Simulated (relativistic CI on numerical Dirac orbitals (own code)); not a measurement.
# Calculated levels, Ac LXXXI

Computed by Dirac-Coulomb-Breit CI, orbitals from a KLI potential per configuration, model QED (radiative potential, 1s self-energy scaled to tabulated hydrogen-like ionisation energies), unscaled Slater integrals (own radial code, finite nucleus).

Configuration list (outside the closed core 1s2): 2s²2p⁵, 2s2p⁶, 2s²2p⁴3s, 2s²2p⁴3p, 2p⁶3s, 2s²2p⁴3d, 2p⁶3p, 2p⁶3d, 2s2p⁵3s, 2s2p⁵3p, 2s2p⁵3d, 2s²2p⁴4s, 2s²2p⁴4p, 2s²2p⁴4d, 2s²2p⁴4f, 2s²2p³3s², 2s²2p³3s3p, 2s²2p⁴5s, 2s²2p³3s3d, 2s²2p⁴5p, 2s²2p³3p², 2s²2p⁴5d, 2s²2p⁴5f, 2s²2p⁴5g, 2s2p⁵4s, 2s²2p³3p3d, 2s2p⁵4p, 2s2p⁵4d, 2s2p⁴3s², 2s2p⁵4f, 2s²2p³3d², 2s2p⁴3s3p, 2s2p⁴3s3d, 2s2p⁴3p², 2s2p⁴3p3d, 2s2p⁵5s. Levels of other configurations are missing.

| No. | Configuration | Term | J | E (10³ cm⁻¹) | % | Next component (%) | Landé g |
| --- | --- | --- | --- | --- | --- | --- | --- |
| 41 | 2s2p⁵3p | ²D | 3/2 | 132666 | 59 | 20 ⁴D | 0.964 |
| 42 | 2s²2p⁴3p | ⁴D° | 5/2 | 134839 | 54 | 32 ⁴P° | 1.388 |
| 43 | 2s²2p⁴3p | ²P° | 1/2 | 134885 | 38 | 28 ⁴P° | 1.514 |
| 44 | 2s²2p⁴3p | ²D° | 3/2 | 134901 | 54 | 23 ⁴P° | 1.168 |
| 45 | 2s²2p⁴3p | ²F° | 7/2 | 134966 | 67 | 33 ⁴D° | 1.193 |
| 46 | 2s²2p⁴3p | ²P° | 3/2 | 135050 | 39 | 29 ²D° | 1.323 |
| 47 | 2s²2p⁴3p | ²D° | 5/2 | 135102 | 69 | 14 ²F° | 1.162 |
| 48 | 2s²2p⁴3p | ²P° | 1/2 | 135684 | 87 | 8 ⁴D° | 0.591 |
| 49 | 2s²2p⁴3d | ⁴D | 1/2 | 136278 | 81 | 16 ²P | 0.160 |
| 50 | 2s²2p⁴3d | ⁴F | 3/2 | 136386 | 38 | 29 ⁴D | 0.879 |
| 51 | 2s²2p⁴3d | ⁴F | 5/2 | 136423 | 57 | 23 ²F | 0.995 |
| 52 | 2s²2p⁴3d | ²G | 7/2 | 136456 | 60 | 24 ²F | 0.965 |
| 53 | 2s²2p⁴3d | ²P | 1/2 | 136652 | 35 | 35 ⁴P | 1.683 |
| 54 | 2s²2p⁴3d | ²F | 5/2 | 136668 | 47 | 32 ²D | 1.042 |
| 55 | 2s²2p⁴3d | ²D | 3/2 | 136723 | 36 | 32 ²P | 1.164 |
| 56 | 2s²2p⁴3d | ⁴D | 7/2 | 138016 | 45 | 40 ⁴F | 1.282 |
| 57 | 2s²2p⁴3d | ²P | 3/2 | 138158 | 47 | 21 ⁴P | 1.287 |
| 58 | 2s²2p⁴3d | ²F | 5/2 | 138160 | 46 | 29 ⁴P | 1.143 |
| 59 | 2s²2p⁴3d | ²G | 9/2 | 138173 | 67 | 33 ⁴F | 1.146 |
| 60 | 2s²2p⁴3d | ²D | 5/2 | 138280 | 61 | 22 ⁴P | 1.218 |
| 61 | 2s²2p⁴3d | ²F | 7/2 | 138339 | 73 | 13 ⁴F | 1.124 |
| 62 | 2s²2p⁴3d | ²D | 3/2 | 138569 | 63 | 23 ²P | 0.910 |
| 63 | 2s²2p⁴3d | ²P | 1/2 | 138619 | 61 | 35 ²S | 1.195 |
| 64 | 2s2p⁵3p | ⁴D | 7/2 | 139355 | 99 | 1 2s²2p⁴3d ⁴D | 1.385 |
| 65 | 2s2p⁵3p | ²P | 3/2 | 139439 | 56 | 30 ⁴S | 1.435 |
| 66 | 2s2p⁵3p | ⁴P | 5/2 | 139503 | 57 | 39 ²D | 1.389 |
| 67 | 2s2p⁵3p | ²P | 1/2 | 139737 | 45 | 43 ²S | 1.244 |
| 68 | 2s2p⁵3p | ²D | 5/2 | 140305 | 70 | 20 ⁴D | 1.242 |
| 69 | 2s2p⁵3p | ²P | 3/2 | 140383 | 53 | 29 ²D | 1.238 |
| 70 | 2s2p⁵3p | ²S | 1/2 | 140693 | 56 | 22 ²P | 1.753 |
| 71 | 2s2p⁵3d | ⁴P° | 1/2 | 140794 | 86 | 12 ⁴D° | 2.218 |
| 72 | 2s2p⁵3d | ²F° | 7/2 | 140878 | 49 | 43 ⁴F° | 1.163 |
| 73 | 2s2p⁵3d | ⁴P° | 3/2 | 140883 | 48 | 39 ⁴D° | 1.357 |
| 74 | 2s2p⁵3d | ⁴D° | 5/2 | 140940 | 43 | 24 ⁴F° | 1.197 |
| 75 | 2s²2p⁴4s | ⁴P | 5/2 | 141666 | 67 | 32 ²D | 1.424 |
| 76 | 2s²2p⁴4s | ²P | 3/2 | 141701 | 56 | 33 ²D | 1.144 |
| 77 | 2s2p⁵3d | ²F° | 5/2 | 141760 | 65 | 15 ⁴F° | 0.933 |
| 78 | 2s2p⁵3d | ²P° | 1/2 | 141766 | 72 | 26 ⁴D° | 0.515 |
| 79 | 2s2p⁵3d | ²D° | 3/2 | 141837 | 56 | 16 ⁴F° | 0.876 |
| 80 | 2s²2p⁴4p | ⁴P° | 3/2 | 142277 | 30 | 26 ²P° | 1.412 |
| 81 | 2s²2p⁴4p | ²D° | 5/2 | 142286 | 36 | 26 ⁴D° | 1.155 |
| 82 | 2s²2p⁴4s | ²S | 1/2 | 142349 | 66 | 23 ⁴P | 1.985 |
| 83 | 2s2p⁵3d | ⁴F° | 9/2 | 142474 | 100 |  | 1.296 |
| 84 | 2s2p⁵3d | ²D° | 5/2 | 142681 | 47 | 31 ⁴P° | 1.281 |
| 85 | 2s2p⁵3d | ⁴D° | 7/2 | 142687 | 59 | 33 ²F° | 1.283 |

Energies count from the lowest computed level; ° marks odd parity.

The mean weight of the leading LS term, summed over parents, in these 45 levels is 58 %, and that of the leading jj configuration (from the same eigenvectors) 99 %, so jj coupling describes them better and the LS labels are nominal.

At this charge energies of transitions that change n are usually good to better than 1 %, and those within a shell (Δn = 0) to a few per cent.

LS names give the leading component of a level, which can be under half, so a name can repeat, a term be missing and a line seem to break the LS rules.

Run time: the run behind this needed 2.9 s on one thread (processor not recorded).
